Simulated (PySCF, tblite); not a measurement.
Compound: C₇H₁₁ClSi.
Z-matrix (Å and degrees, GFN2-xTB geometry), rows numbered from 1:
```
Cl
C   1  1.7856
Si  2  1.9137  1  109.03
C   3  1.8524  2  105.52  1   -62.69
C   4  1.3092  3  154.01  2  -169.41
C   5  1.4878  4   65.70  3   179.11
C   6  1.4954  4  119.80  5   107.58
C   7  1.5008  6  119.79  4   174.69
C   8  1.4977  7   60.14  6  -108.77
H   2  1.0874  1  106.53  3   122.50
H   2  1.0875  1  106.39  3  -121.81
H   3  1.4636  2  108.74  1    56.50
H   3  1.4673  2  107.77  1   178.12
H   5  1.0632  4  149.36  6  -178.65
H   6  1.0875  4  118.22  5  -106.26
H   7  1.0847  6  113.43  4   -39.71
H   8  1.0795  7  118.59  9  -108.51
H   8  1.0798  7  117.76  9   107.95
H   9  1.0799  7  118.63  8   108.19
H   9  1.0794  7  117.67  8  -108.01
```

Computed with PBE0/pcSseg-1 in PySCF (dipole) on a GFN2-xTB geometry, gas phase.

Take the most abundant isotopes and a rigid rotor. The values belong to one conformer with, in the numbering `[Cl:1][CH2:2][SiH2:3][C:4]1=[CH:5][C@H:6]1[CH:7]1[CH2:8][CH2:9]1`, Cl1–C2–Si3–C4 -63°, C2–Si3–C4–C5 -169°, C5–C6–C7–C8 -125°.

**Question.** Give the principal moments of inertia and the rotational constants in MHz.

**Answer.** Ia = 343.69, Ib = 606.37, Ic = 833.65 u·Å²; 505379 MHz·u·Å²/I gives A = 1470, B = 833.4, C = 606.2 MHz.

**Question.** Classify the top.

**Answer.** An asymmetric top; Ray's κ = -0.474.

**Question.** Is it planar, by Δ = Ic − Ia − Ib?

**Answer.** Not planar: Δ = Ic − Ia − Ib = -116.40 u·Å². For a rigid frame Δ = −2 Σ m c², so Σ m c² = 58.20 u·Å² lies off the ab plane: 16.16 from hydrogen and 42.04 from heavier atoms. The atom farthest from that plane is 1.60 Å away.

**Question.** Give the coordinates in the principal-axis frame, origin at the centre of mass.

**Answer.** The sense of each axis is arbitrary; atoms in the order of the calculation.
```tsv
atom	mass (u)	a (Å)	b (Å)	c (Å)
Cl1	34.969	1.646	1.552	-0.588
C2	12.000	1.858	0.548	0.873
Si3	27.977	1.675	-1.296	0.395
C4	12.000	-0.060	-1.478	-0.227
C5	12.000	-1.104	-2.164	-0.619
C6	12.000	-1.303	-0.690	-0.624
C7	12.000	-2.126	-0.021	0.430
C8	12.000	-3.280	0.853	0.032
C9	12.000	-2.038	1.469	0.600
H10	1.008	2.837	0.791	1.277
H11	1.008	1.100	0.874	1.582
H12	1.008	2.645	-1.608	-0.656
H13	1.008	1.898	-2.097	1.604
H14	1.008	-1.563	-3.105	-0.805
H15	1.008	-1.293	-0.157	-1.572
H16	1.008	-2.238	-0.614	1.331
H17	1.008	-4.173	0.836	0.638
H18	1.008	-3.472	0.983	-1.022
H19	1.008	-2.077	1.880	1.598
H20	1.008	-1.391	2.013	-0.071
```

**Question.** Where do the levels up to J = 2 lie, in K?

**Answer.** Above 0(0,0), as E/k:
J = 1: 1(0,1) 0.069, 1(1,1) 0.100, 1(1,0) 0.111
J = 2: 2(0,2) 0.205, 2(1,2) 0.227, 2(1,1) 0.260, 2(2,1) 0.351, 2(2,0) 0.354
Those of J = 1 are B + C, A + C and A + B.

**Question.** Which lines would a microwave search look for?

**Answer.** The dipole components are |μa| = 0.06 D, |μb| = 1.36 D, |μc| = 1.41 D. The squared components, which scale the intensities, stand as 0.00 : 0.93 : 1.00 (a : b : c). Some lines, for components of 0.1 D or more:

```tsv
type	branch	J(Ka,Kc)	MHz	lower level (cm⁻¹)
c	Q	2(1,2) ← 2(0,2)	461	0.142
c	Q	1(1,1) ← 1(0,1)	637	0.048
b	Q	1(1,0) ← 1(0,1)	864	0.048
c	Q	3(2,2) ← 3(1,2)	1606	0.335
b	Q	3(1,2) ← 3(0,3)	1635	0.280
b	Q	3(2,1) ← 3(1,2)	1845	0.335
b	Q	2(2,0) ← 2(1,1)	1962	0.180
b	R	1(1,1) ← 0(0,0)	2077	0.000
b	R	2(0,2) ← 1(1,1)	2192	0.069
c	R	1(1,0) ← 0(0,0)	2304	0.000
b	Q	3(2,2) ← 3(1,3)	2962	0.289
b	Q	3(3,0) ← 3(2,1)	3550	0.396
b	R	3(0,3) ← 2(1,2)	3670	0.158
c	R	2(1,1) ← 1(0,1)	3971	0.048
c	R	2(2,1) ← 1(1,1)	5245	0.069
b	R	2(2,0) ← 1(1,1)	5296	0.069
c	R	3(1,2) ← 2(0,2)	5766	0.142
b	R	3(2,2) ← 2(1,1)	6230	0.180
b	R	3(3,1) ← 2(2,0)	8050	0.246
c	R	3(3,0) ← 2(2,0)	8058	0.246
c	R	3(3,1) ← 2(2,1)	8101	0.244
b	R	3(3,0) ← 2(2,1)	8108	0.244
```

Its GFN2-xTB frequencies are all real (lowest 22 cm⁻¹). Zero-point vibration and centrifugal distortion are left out. Quadrupole hyperfine structure (35Cl) is left out.

The run took 78 s on one thread of an Arm Neoverse N1 (shared host), and the process peaked at 1.1 GiB of memory. This is the PBE0/pcSseg-1 job that gave the dipole, with the shieldings it also computed.
